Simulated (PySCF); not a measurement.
## Basis-set dependence of SnAt at HF

PySCF, UHF reference; doublet, unpaired electrons π ↑; De to Sn + At without counterpoise correction.

| basis | relativity | functions | Re (Å) | ωe (cm⁻¹) | De (eV) | μ (D) |
| --- | --- | --- | --- | --- | --- | --- |
| cc-pVDZ-PP | scalar-relativistic core potentials | 46 | 2.862 | 163 | 1.56 | -2.98 |
| def2-SVP | scalar-relativistic core potentials | 52 | 2.860 | 164 | 1.57 | -2.95 |
| def2-SVPD | scalar-relativistic core potentials | 67 | 2.867 | 161 | 1.59 | -2.89 |

**Question.** How does each smaller set differ from the one with most functions, def2-SVPD?

**Answer.** cc-pVDZ-PP: -0.5 pm, +1.2 % in ωe, -0.03 eV in De; def2-SVP: -0.7 pm, +1.9 % in ωe, -0.02 eV in De. All at HF; the set with most functions is neither the basis-set limit nor always the best.

A positive dipole means Sn(−)At(+). These are scalar-relativistic numbers at best; spin–orbit coupling would shift them, the dissociation energy most. Hartree–Fock leaves out correlation, which carries a large part of most bond energies and some tenths to 1 eV of ionisation energies. The state was picked by a PBE0 search and need not be the measured ground state.
